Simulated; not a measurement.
What each rung costs, and what it gives

Saddle point of C$_{2}$H$_{4}$ClI, closed shell (C₂H₄ClI (CC(Cl)I) → C₂H₃Cl (C=CCl) + HI; bonds formed: I1–H8; bonds broken: I1–C2, C5–H8), PBE0-D4/def2-TZVP structure:

I1  (-1.664, -1.314, 1.704)
C2  (-0.350, 0.376, -0.677)
H3  (-0.951, -0.311, -1.260)
Cl4  (-0.937, 1.927, -0.596)
C5  (0.818, -0.030, 0.002)
H6  (1.461, 0.766, 0.367)
H7  (1.332, -0.866, -0.472)
H8  (0.289, -0.548, 0.931)
(Å)

Barriers are electronic and count from the start structure reached by relaxing down the imaginary mode.

Basis: as named in each row; cores frozen in the correlated methods. Filled d shells of the heavier atoms are correlated. Core potentials replace the inner electrons of the atoms past krypton. The def2 sets are not built for correlating such inner shells, so the correlated values are less sure here. B3LYP uses VWN-RPA correlation. Extrapolation: Hartree–Fock as exp(−7.88 √X), correlation as X^−2.97.

Times are rough, for one single point on 4 threads of a shared host (Oxide Virtual Turin-like).

The estimate by CCSD(T) at an estimated basis limit (MP2 extrapolated from triple and quadruple zeta, plus CCSD(T) − MP2 in triple zeta) is 229.4 kJ/mol.

```csv
method,basis,time (s),barrier (kJ/mol),method less estimate
SPW92,def2-SVP,under 1,170.2,-59.2
PBE-D4,def2-SVP,1,167.9,-61.4
PBE0-D4,def2-SVP,1,201.1,-28.2
SPW92,def2-TZVPP,2,174.5,-54.8
PBE0-D4,def2-TZVPP,2,204.0,-25.4
B3LYP-D4,def2-TZVPP,2,189.6,-39.8
BLYP-D4,def2-TZVPP,2,163.2,-66.2
CAM-B3LYP-D4,def2-TZVPP,2,215.6,-13.7
BHLYP-D4,def2-TZVPP,2,221.5,-7.9
PBE-D4,def2-TZVPP,3,172.3,-57.0
r2SCAN0-D4,def2-TZVPP,3,207.8,-21.6
r2SCAN-D4,def2-TZVPP,4,183.2,-46.2
wB97M-V,def2-SVP,4,225.7,-3.6
B2PLYP,def2-TZVPP,4,206.1,-23.3
PBE-QIDH,def2-TZVPP,4,232.8,3.5
wB97X-V,def2-TZVPP,5,236.2,6.9
wB97M-V,def2-TZVPP,6,226.6,-2.7
CCSD(T),def2-SVP,6,221.2,-8.2
B97M-V,def2-TZVPP,6,191.9,-37.5
RPA on PBE,def2-TZVPP,6,213.2,-16.1
MP2,def2-QZVPP,18,254.1,24.8
CCSD(T),def2-TZVPP,94,228.8,-0.6
```

All methods are single points on the PBE0-D4 structures.

T1 diagnostic: at most 0.041. The T1 diagnostic is large here, which may signal multireference character or strong orbital relaxation, so CCSD(T) is less sure.
